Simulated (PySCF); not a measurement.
PySCF input file for In(H)(Me)2(OH2) (C2H9InO), SMILES O.[CH3][InH][CH3] (of its parts, which are bonded in the computed structure), neutral, multiplicity 1, TDA-LC-ωPBE/def2-SVPD. Coordinates come from a B3LYP-D3(BJ)/def2-SVP optimisation. The structure was generated by enumeration; whether it is a known compound was not checked. The def2 effective core potentials stand for the cores of In; spin–orbit coupling is left out.

```python
import numpy as np
from pyscf import gto, scf, dft, tdscf

mol = gto.M(
    atom='''
    In   -0.25345116    0.14990057    0.20417750
    H    -1.35489586   -0.53353589    1.39742216
    C     1.74596137    0.77720171    0.88127359
    H     2.10365239    0.16346057    1.72352523
    H     1.71802921    1.82469174    1.22255936
    H     2.47753876    0.71857597    0.05883671
    C    -1.00072777    0.78648000   -1.75237179
    H    -1.55703899    1.73278131   -1.65763156
    H    -1.68284969    0.03024813   -2.16978863
    H    -0.16899091    0.94441806   -2.45557758
    O     0.58958847   -2.09378081   -0.37154118
    H     0.16448571   -2.73232023    0.22004149
    H     1.53106687   -2.12529124   -0.14516574
    ''',
    basis='def2-SVPD',
    ecp={'In': 'def2-svp'},
    charge=0,
    spin=0,
    max_memory=1600,
    verbose=4,
)
mf = dft.RKS(mol, xc='lc_wpbe').density_fit(auxbasis='def2-universal-jkfit')
mf.grids.level = 3
mf.conv_tol = 1e-9
mf.max_cycle = 100
mf.kernel()
mf.grids = dft.Grids(mol).set(level=1).build(with_non0tab=True)  # coarser grid for the response kernel
td = tdscf.TDA(mf)
td.singlet = True
td.nstates = 10
td.conv_tol = 1e-4
td.positive_eig_threshold = 1e-6
td.kernel(x0=td.get_init_guess(mf, 15))
td.analyze()
tt = tdscf.TDA(mf)
tt.singlet = False
tt.nstates = 4
tt.conv_tol = 1e-4
tt.positive_eig_threshold = 1e-6
tt.kernel(x0=tt.get_init_guess(mf, 9))
tt.analyze(verbose=3)
```

Program output:

```
PySCF version 2.14.0

[INPUT] verbose = 4
[INPUT] num. atoms = 13
[INPUT] num. electrons = 50
[INPUT] charge = 0
[INPUT] spin (= nelec alpha-beta = 2S) = 0
[INPUT] symmetry False subgroup None
[INPUT] Mole.unit = angstrom
[INPUT] Symbol           X                Y                Z      unit          X                Y                Z       unit  Magmom
[INPUT]  1 In    -0.253451160000   0.149900570000   0.204177500000 AA   -0.478953278353   0.283271023216   0.385839555798 Bohr   0.0
[INPUT]  2 H     -1.354895860000  -0.533535890000   1.397422160000 AA   -2.560382102707  -1.008236709726   2.640745162798 Bohr   0.0
[INPUT]  3 C      1.745961370000   0.777201710000   0.881273590000 AA    3.299388813370   1.468698375444   1.665365725912 Bohr   0.0
[INPUT]  4 H      2.103652390000   0.163460570000   1.723525230000 AA    3.975326878387   0.308895709465   3.256990653478 Bohr   0.0
[INPUT]  5 H      1.718029210000   1.824691740000   1.222559360000 AA    3.246604680903   3.448167650356   2.310302361424 Bohr   0.0
[INPUT]  6 H      2.477538760000   0.718575970000   0.058836710000 AA    4.681869719395   1.357911782994   0.111185267970 Bohr   0.0
[INPUT]  7 C     -1.000727770000   0.786480000000  -1.752371790000 AA   -1.891101410547   1.486231802448  -3.311502751514 Bohr   0.0
[INPUT]  8 H     -1.557038990000   1.732781310000  -1.657631560000 AA   -2.942377256369   3.274482109665  -3.132469663836 Bohr   0.0
[INPUT]  9 H     -1.682849690000   0.030248130000  -2.169788630000 AA   -3.180125022909   0.057160681480  -4.100306258895 Bohr   0.0
[INPUT] 10 H     -0.168990910000   0.944418060000  -2.455577580000 AA   -0.319346537441   1.784691480493  -4.640369103822 Bohr   0.0
[INPUT] 11 O      0.589588470000  -2.093780810000  -0.371541180000 AA    1.114160734501  -3.956672295770  -0.702111074198 Bohr   0.0
[INPUT] 12 H      0.164485710000  -2.732320230000   0.220041490000 AA    0.310832943305  -5.163336919309   0.415818152141 Bohr   0.0
[INPUT] 13 H      1.531066870000  -2.125291240000  -0.145165740000 AA    2.893297062695  -4.016218378537  -0.274323491270 Bohr   0.0

nuclear repulsion = 204.083188133822
number of shells = 73
number of NR pGTOs = 250
number of NR cGTOs = 167
basis = def2-SVPD
ecp = {'In': 'def2-svp'}


[settings echo left out]
init E= -324.780083801556
  HOMO = -0.695258035522027  LUMO = -0.454968927903355  gap/eV = 6.53860
cycle= 1 E= -345.929385926594  delta_E= -21.1  |g|= 1.96  |ddm|= 14.2
  HOMO = -0.113039537324774  LUMO = 0.0529651992152047  gap/eV = 4.51722
cycle= 2 E= -346.379267388139  delta_E= -0.45  |g|= 1.63  |ddm|= 8.11
  HOMO = -0.316446230895856  LUMO = 0.0372594479163872  gap/eV = 9.62482
cycle= 3 E= -346.807764504465  delta_E= -0.428  |g|= 0.0912  |ddm|= 2.37
  HOMO = -0.350828633454916  LUMO = 0.038832437754678  gap/eV = 10.60322
cycle= 4 E= -346.809652566836  delta_E= -0.00189  |g|= 0.0605  |ddm|= 0.242
  HOMO = -0.347561993642921  LUMO = 0.0379254095335995  gap/eV = 10.48965
cycle= 5 E= -346.810359820557  delta_E= -0.000707  |g|= 0.0153  |ddm|= 0.0628
  HOMO = -0.34718258253515  LUMO = 0.0381958707394112  gap/eV = 10.48668
cycle= 6 E= -346.810421164399  delta_E= -6.13e-05  |g|= 0.00287  |ddm|= 0.0277
  HOMO = -0.34784021626776  LUMO = 0.0381307399554025  gap/eV = 10.50280
cycle= 7 E= -346.810425544794  delta_E= -4.38e-06  |g|= 0.0012  |ddm|= 0.0146
  HOMO = -0.347658711993904  LUMO = 0.0381350694280691  gap/eV = 10.49798
cycle= 8 E= -346.810426051636  delta_E= -5.07e-07  |g|= 0.000206  |ddm|= 0.00244
  HOMO = -0.347669434412198  LUMO = 0.038132122462045  gap/eV = 10.49820
cycle= 9 E= -346.810426088679  delta_E= -3.7e-08  |g|= 3.47e-05  |ddm|= 0.00126
  HOMO = -0.347672261230949  LUMO = 0.0381311559440576  gap/eV = 10.49825
cycle= 10 E= -346.810426090006  delta_E= -1.33e-09  |g|= 8.99e-06  |ddm|= 0.000152
  HOMO = -0.347672439746764  LUMO = 0.0381311007588714  gap/eV = 10.49825
cycle= 11 E= -346.810426090069  delta_E= -6.29e-11  |g|= 3.88e-06  |ddm|= 3.83e-05
  HOMO = -0.347672166410752  LUMO = 0.0381310192050854  gap/eV = 10.49824
Extra cycle  E= -346.810426090075  delta_E= -6.25e-12  |g|= 2.78e-06  |ddm|= 1.39e-05
converged SCF energy = -346.810426090075
tot grids = 45880
Overwritten attributes  positive_eig_threshold  of <class 'pyscf.tdscf.rks.TDA'>


******** <class 'pyscf.tdscf.rks.TDA'> for <class 'pyscf.df.df_jk.DFRKS'> ********
nstates = 10 singlet
deg_eia_thresh = 1.000e-03
wfnsym = None
conv_tol = 0.0001
eigh lindep = 1e-12
eigh level_shift = 0
eigh max_cycle = 100


Excitation energies (eV)
[6.11026812 6.22910197 6.76190135 7.20146145 7.72737373 7.87494452
 8.00049034 8.22155564 8.28916409 8.56353931]

** Singlet excitation energies and oscillator strengths **
Excited State   1:      6.11027 eV    202.91 nm  f=0.0054
      25 -> 26        0.38398
      25 -> 27       -0.51326
      25 -> 30        0.18422
      25 -> 35       -0.14991
Excited State   2:      6.22910 eV    199.04 nm  f=0.0209
      24 -> 26        0.40578
      24 -> 27       -0.50626
      24 -> 30        0.13130
      24 -> 35       -0.13936
Excited State   3:      6.76190 eV    183.36 nm  f=0.1273
      24 -> 27        0.11147
      24 -> 28        0.11953
      25 -> 26        0.50294
      25 -> 27        0.38303
      25 -> 31        0.10681
Excited State   4:      7.20146 eV    172.17 nm  f=0.0079
      24 -> 26        0.48918
      24 -> 27        0.37085
      25 -> 26       -0.13142
      25 -> 28        0.21464
      25 -> 34       -0.10499
Excited State   5:      7.72737 eV    160.45 nm  f=0.1957
      23 -> 26        0.10878
      24 -> 26        0.13898
      24 -> 28        0.35948
      24 -> 29       -0.24099
      24 -> 30       -0.11443
      25 -> 28       -0.42737
      25 -> 33       -0.10372
Excited State   6:      7.87494 eV    157.44 nm  f=0.1422
      24 -> 26        0.13921
      24 -> 27        0.12679
      24 -> 28       -0.48061
      24 -> 31       -0.10351
      24 -> 33        0.12836
      25 -> 28       -0.28227
      25 -> 29        0.15707
      25 -> 31        0.11550
      25 -> 32       -0.12086
Excited State   7:      8.00049 eV    154.97 nm  f=0.2708
      24 -> 28       -0.11085
      24 -> 29       -0.54345
      24 -> 31       -0.22982
      25 -> 28        0.23563
      25 -> 29       -0.14301
Excited State   8:      8.22156 eV    150.80 nm  f=0.1884
      25 -> 28        0.16420
      25 -> 29        0.57319
      25 -> 30       -0.10683
      25 -> 32        0.14571
      25 -> 33       -0.13096
      25 -> 39       -0.11188
Excited State   9:      8.28916 eV    149.57 nm  f=0.2621
      23 -> 26        0.12635
      25 -> 26       -0.18774
      25 -> 28        0.12680
      25 -> 30        0.44997
      25 -> 31        0.31137
      25 -> 32       -0.16287
      25 -> 33       -0.10236
      25 -> 36        0.12419
Excited State  10:      8.56354 eV    144.78 nm  f=0.0736
      18 -> 26       -0.11554
      23 -> 26        0.21711
      24 -> 30       -0.11761
      25 -> 29       -0.10002
      25 -> 30       -0.30270
      25 -> 31        0.42427
      25 -> 32        0.20964

** Transition electric dipole moments (AU) **
state          X           Y           Z        Dip. S.      Osc.
  1        -0.1448      0.0370     -0.1161      0.0358      0.0054
  2        -0.0397     -0.3523      0.1073      0.1372      0.0209
  3         0.6743      0.1292      0.5452      0.7685      0.1273
  4         0.0259      0.1199     -0.1728      0.0449      0.0079
  5         0.0184     -0.4846      0.8936      1.0337      0.1957
  6        -0.6883     -0.4344      0.2727      0.7369      0.1422
  7        -0.7966     -0.5017      0.7038      1.3816      0.2708
  8         0.4337     -0.0299      0.8640      0.9355      0.1884
  9         0.9878     -0.1328      0.5453      1.2907      0.2621
 10         0.5395     -0.2433     -0.0190      0.3506      0.0736

WARN: ECP detected. Skipping calculation of transition velocity and magnetic dipole moments, which have not yet been implemented.



******** <class 'pyscf.tdscf.rks.TDA'> for <class 'pyscf.df.df_jk.DFRKS'> ********
nstates = 4 triplet
deg_eia_thresh = 1.000e-03
wfnsym = None
conv_tol = 0.0001
eigh lindep = 1e-12
eigh level_shift = 0
eigh max_cycle = 100


Excitation energies (eV)
[5.73171735 5.78355565 6.22191679 6.46899828]

** Triplet excitation energies and oscillator strengths **
Excited State   1:      5.73172 eV    216.31 nm  f=0.0000
Excited State   2:      5.78356 eV    214.37 nm  f=0.0000
Excited State   3:      6.22192 eV    199.27 nm  f=0.0000
Excited State   4:      6.46900 eV    191.66 nm  f=0.0000
```

Self-consistency was reached.

Cost: about 3 core-minutes (a rough figure).
